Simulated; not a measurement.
All-electron atom: the rubidium ion Rb2+ in [Ar] 3d10 4s2 4p5 (the NIST ground configuration).

Method: Dirac Kohn-Sham, AM05, spin-unpolarised, spherical densities, finite nucleus; open shells are shared between the two j in proportion to 2j + 1; Fermi nuclear charge, rms radius 4.2036 fm; computed with a radial shooting solver on a logarithmic mesh with Libxc functionals.

Energy parts (hartree):
| part | energy |
|---|---|
| total | -2976.89140 |
| kinetic | 3060.89014 |
| electron-nucleus | -7166.47903 |
| Hartree | 1225.52499 |
| exchange-correlation | -96.82751 |

Orbitals (lengths in bohr, moments of r in powers of bohr):
orbital,occ.,eigenvalue (hartree),<r^2>,small-component weight
1s1/2,2,-552.1966,0.002191,1.80e-02
2s1/2,2,-74.40717,0.03731,3.60e-03
2p1/2,2,-67.59018,0.02850,3.60e-03
2p3/2,4,-65.36131,0.02992,3.51e-03
3s1/2,2,-11.64921,0.3002,8.96e-04
3p1/2,2,-9.20703,0.3066,8.45e-04
3p3/2,4,-8.87135,0.3191,8.20e-04
3d3/2,4,-4.58831,0.3346,7.03e-04
3d5/2,6,-4.53120,0.3393,6.96e-04
4s1/2,2,-1.84921,2.296,1.64e-04
4p1/2,1.66667,-1.26371,2.987,1.29e-04
4p3/2,3.33333,-1.22729,3.102,1.24e-04
5s1/2,0,-0.47287,15.04,3.29e-05
4d3/2,0,-0.46550,7.675,5.45e-05
4d5/2,0,-0.46288,7.758,5.40e-05

The highest occupied level is 4p3/2 at -33.396 eV. Summed over all electrons, <r^2> = 26.03 bohr^2, which gives a Langevin (diamagnetic) susceptibility term of -20.6 x 10^-6 cm^3/mol.

The run behind this took 0.11 s on one thread (processor not recorded).
